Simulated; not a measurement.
Start from `CSB(F)F` and change one element to get `COB(F)F`.

PBE0-D4/def2-TZVP geometries, multiplicity 1. Each molecule was computed in one conformer, which needn't be the lowest.

```tsv
property	`CSB(F)F`
LUMO energy (ωB97M-V/def2-TZVPP) / eV	1.95
LUMO energy (PBE0/def2-TZVPP) / eV	0.23
HOMO–LUMO gap (B3LYP/def2-TZVPP) / eV	7.48
size of the dipole moment (ωB97M-V/def2-TZVPP) / D	2.13
HOMO energy (B3LYP/def2-TZVPP) / eV	-7.50
LUMO energy (PBE/def2-TZVPP) / eV	-0.76
```

What does the change do to each property? (Estimate.)

Computed: 
```
                                          property  `COB(F)F`  shift
             LUMO energy (ωB97M-V/def2-TZVPP) / eV       2.02   0.07
                LUMO energy (PBE0/def2-TZVPP) / eV       0.76   0.53
             HOMO–LUMO gap (B3LYP/def2-TZVPP) / eV       9.58   2.10
size of the dipole moment (ωB97M-V/def2-TZVPP) / D       2.34   0.21
               HOMO energy (B3LYP/def2-TZVPP) / eV      -9.18  -1.68
                 LUMO energy (PBE/def2-TZVPP) / eV      -0.04   0.72
```

With PBE0 the HOMO falls by 1.69 eV and the LUMO rises by 0.53 eV, so the gap widens by about 2.22 eV. PBE moves the HOMO by -1.31 eV and ωB97M-V by -1.92 eV. Dipoles are sizes alone; their direction can turn.

B3LYP here is the variant with VWN-RPA as its local correlation; programs differ in this.

Positive LUMOs are unbound, so they and the gaps depend on the basis.

Wall times of runs on species here (8 atoms): PBE0-D4/def2-TZVPP single point (2 runs), 2.8 to 3.3 s each on 2 threads; PBE0-D4/def2-TZVP vibrational analysis (2 runs), 29 s to 1.9 min each on 2 threads, plus one NVIDIA H100 GPU for one of the runs. The processor was AMD EPYC 7R13 (where recorded). Some hosts and some GPUs were shared, so the times are rough. The program was a development build.
